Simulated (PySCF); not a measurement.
Cost against size for one kind of job: GIAO PBE0/pcSseg-1 NMR shielding, non-relativistic, gas phase (PySCF 2.14.0, density-fitted response routines); work: shieldings, ring-centre shieldings, charges and field gradients. Hardware: one thread, Arm Neoverse V1 (aarch64), shared host. The host was shared with other jobs, so the times are rough.

```tsv
species (SMILES)	atoms	electrons	basis functions	SCF cycles	wall time
CCC1=C[C@H](Cl)C1	16	62	171	14	22 s
[BH3-][P@@H+]1[C@H](C)[C@@H]1[SiH3]	18	64	176	13	23 s
NCc1ccc(F)nc1	16	66	188	14	31 s
Cc1ccpc([SiH3])p1	16	82	197	14	?
FC(F)(F)/P=P/c1ccco1	14	98	216	16	?
CSc1cc(Cl)oc1C(=O)Br	15	124	245	14	78 s
```

Problem. Estimate the withheld figures.

Solution. `Cc1ccpc([SiH3])p1`: 31 s; `FC(F)(F)/P=P/c1ccco1`: 40 s.

Problem. Which species took longest, and how many times the shortest run?

Solution. `CSc1cc(Cl)oc1C(=O)Br`, at 78 s: about 3.5 times the shortest (22 s).
